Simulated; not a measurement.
Au II, 78 electrons, occupied as [Xe] 4f14 5d9.5 6s0.5 (fractional occupations, a model configuration).

All-electron calculation, non-relativistic Kohn-Sham, PBE, spin-polarised, spherical densities, point nucleus; open shells are filled with parallel spins first (spin-orbit coupling, left out, can overturn this in heavy ions); relativity is left out, which matters for an element this heavy. Program: a radial shooting solver on a logarithmic mesh with Libxc functionals.

Energy parts (hartree):
total: -17868.7687
kinetic: 17864.4325
electron-nucleus: -42534.5594
Hartree: 7142.9524
exchange-correlation: -341.5942

Orbitals (lengths in bohr, moments of r in powers of bohr):
orbital	occ.	eigenvalue (hartree)	<r>
1s up	1	-2685.750	0.01916
1s down	1	-2685.750	0.01916
2s up	1	-448.4931	0.08072
2s down	1	-448.4915	0.08072
2p up	3	-431.1909	0.06821
2p down	3	-431.1897	0.06821
3s up	1	-105.2394	0.2037
3s down	1	-105.2387	0.2037
3p up	3	-97.08382	0.1941
3p down	3	-97.08310	0.1941
3d up	5	-81.86942	0.1695
3d down	5	-81.86834	0.1695
4s up	1	-22.48130	0.4487
4s down	1	-22.47996	0.4487
4p up	3	-18.96310	0.4528
4p down	3	-18.96167	0.4528
4d up	5	-12.49611	0.4609
4d down	5	-12.49442	0.4609
4f up	7	-3.83395	0.4868
4f down	7	-3.83175	0.4866
5s up	1	-3.47180	1.027
5s down	1	-3.46093	1.026
5p up	3	-2.35921	1.118
5p down	3	-2.34717	1.117
5d up	5	-0.64851	1.524
5d down	4.5	-0.63242	1.519
6s up	0.5	-0.42505	2.953
6s down	0	-0.40438	2.956

The highest occupied level is 6s up at -11.566 eV. Summed over all electrons, <r^2> = 50.85 bohr^2, which gives a Langevin (diamagnetic) susceptibility term of -40.3 x 10^-6 cm^3/mol. The electron density at the nucleus is 3.538e+05 e/bohr^3.

The calculation behind this took 0.24 s of wall time on one thread (processor not recorded).
